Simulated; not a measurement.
Species: Rf77+. Configuration: [Ar] 3d9 (the NIST ground configuration).

Method: Dirac Kohn-Sham, PBE, spin-unpolarised, spherical densities, finite nucleus; open shells fill j = l - 1/2 first; Fermi nuclear charge, rms radius 5.95 fm (estimated from 0.836 A^(1/3) + 0.57 fm); computed with a radial shooting solver on a logarithmic mesh with Libxc functionals.

Energy parts (hartree):
| part | energy |
|---|---|
| total | -32523.8560 |
| kinetic | 44696.1812 |
| electron-nucleus | -80982.6212 |
| Hartree | 4141.3328 |
| exchange-correlation | -378.7489 |

Orbitals (lengths in bohr, moments of r in powers of bohr):
1s1/2: occ. 2; eigenvalue (hartree) -5988.973; <r^4> 9.881e-08; <1/r> 155.8
2s1/2: occ. 2; eigenvalue (hartree) -1342.087; <r^4> 0.00001232; <1/r> 40.82
2p1/2: occ. 2; eigenvalue (hartree) -1310.171; <r^4> 6.677e-06; <1/r> 40.99
2p3/2: occ. 4; eigenvalue (hartree) -1043.958; <r^4> 0.00001606; <1/r> 26.41
3s1/2: occ. 2; eigenvalue (hartree) -492.6048; <r^4> 0.0004005; <1/r> 14.95
3p1/2: occ. 2; eigenvalue (hartree) -478.3382; <r^4> 0.0003257; <1/r> 14.90
3p3/2: occ. 4; eigenvalue (hartree) -411.4751; <r^4> 0.0005891; <1/r> 11.01
3d3/2: occ. 4; eigenvalue (hartree) -390.4445; <r^4> 0.0003482; <1/r> 10.87
3d5/2: occ. 5; eigenvalue (hartree) -377.6608; <r^4> 0.0004076; <1/r> 10.20
4s1/2: occ. 0; eigenvalue (hartree) -248.8850; <r^4> 0.005231; <1/r> 7.276
4p1/2: occ. 0; eigenvalue (hartree) -242.5643; <r^4> 0.004861; <1/r> 7.218
4p3/2: occ. 0; eigenvalue (hartree) -218.0078; <r^4> 0.007453; <1/r> 5.807

The highest occupied level is 3d5/2 at -10276.7 eV. Summed over all electrons, <r^2> = 0.2949 bohr^2, which gives a Langevin (diamagnetic) susceptibility term of -0.234 x 10^-6 cm^3/mol. The electron density at the nucleus is 1.697e+07 e/bohr^3. For comparison, the ionisation energy in NIST's Atomic Spectra Database is 10360 eV (theoretical). In exact Kohn-Sham theory the highest level is minus the ionisation energy, but local and semilocal functionals leave it too shallow, through self-interaction and a potential that decays too fast; potentials with the right tail come closer. The density falls to 0.001 e/bohr^3 at r = 0.44 bohr.

Beside tabulated values, note that spin-unpolarised runs miss the spin-polarisation part of the exchange energy of open shells.

The run behind this took 0.05 s of wall time on one thread (processor not recorded).
